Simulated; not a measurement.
Results of a calculation; reference values are marked as such.
Nb, configuration [Kr] 4d4 4f1 (not the ground configuration). Code: a radial shooting solver on a logarithmic mesh with Libxc functionals. Model: scalar-relativistic Kohn-Sham, BP86, spin-polarised, spherical densities, finite nucleus; open shells are filled with parallel spins first (spin-orbit coupling, left out, can overturn this in heavy ions); Fermi nuclear charge, rms radius 4.324 fm.

Normalised radial functions P(r) = r R(r), r in bohr:

r,4s down
0.001446,0.0450
0.002024,0.0605
0.002832,0.0804
0.003963,0.1054
0.005546,0.1353
0.007823,0.1692
0.01095,0.2007
0.01532,0.2211
0.02144,0.2147
0.03,0.1608
0.04198,0.0417
0.05874,-0.1366
0.08219,-0.3143
0.115,-0.3650
0.1609,-0.1599
0.2252,0.2628
0.3177,0.5751
0.4446,0.3478
0.6221,-0.3724
0.8705,-0.9927
1.218,-0.9993
1.705,-0.5580
2.385,-0.1763
3.338,-0.0289
4.671,-0.0020
6.536,0.0000
9.22,0.0000
12.9,0.0000
18.05,0.0000
25.26,0.0000
35.35,0.0000
49.47,0.0000

4s down: eigenvalue -61.778 eV, 3 radial nodes at r = 0.0458, 0.185, 0.531 bohr, <r> = 1.16 bohr, 90 % of the charge inside 1.69 bohr.

Empty levels of this run are not shown, since the potential may be unsettled where no density lies.

The run behind this took 0.5 s of wall time on one thread (processor not recorded).
